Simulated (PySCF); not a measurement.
# Ions at one geometry of [Bi(CO)]3+

PySCF 2.14.0, RKS PBE0, Bi def2-SVP with ECP60, C def2-SVP, O def2-SVP; non-relativistic Hamiltonian with scalar-relativistic core potentials where named; density fitting; no spin-orbit coupling; singlets restricted, open shells unrestricted. The geometry is relaxed for charge +3, singlet, vacuum:

```xyz
3

Bi    0.0000    0.0000   -0.5129
C     0.0000    0.0000    1.9918
O     0.0000    0.0000    3.1019
```

Energies count from the relaxed state; an electron taken off or put on is at rest in vacuum. Charges and spins are Mulliken's.

```csv
state,energy (eV),spin squared,charge on Bi1 (e),spin on Bi1 (e),dipole about the centre of mass (D)
"charge +3, singlet, vacuum",0.00,0.00,2.52,0.00,2.35
"charge +4, doublet, vacuum",33.30,0.75,2.80,-0.01,11.62
```

Question: What does the state charge +2, doublet, vacuum give?

Answer: energy (eV) -21.90, spin squared 0.75, charge on Bi1 (e) 1.69, spin on Bi1 (e) 1.00, dipole about the centre of mass (D) 1.68.

With an electron taken off (doublet) the charges change, summed by element, by Bi +0.27 e, C +0.36 e, O +0.37 e. The vertical ionisation energy is 33.30 eV, against −ε(HOMO) = 30.36 eV of the relaxed state. The level lies 2.9 eV too high, as is usual for semilocal functionals and global hybrids, which keep a self-interaction error.

With an electron put on (doublet) the charges change, summed by element, by Bi -0.84 e, C -0.04 e, O -0.13 e. The vertical electron affinity is 21.90 eV, against −ε(LUMO) = 24.41 eV of the relaxed state.

Open shells may have lower solutions than those found.
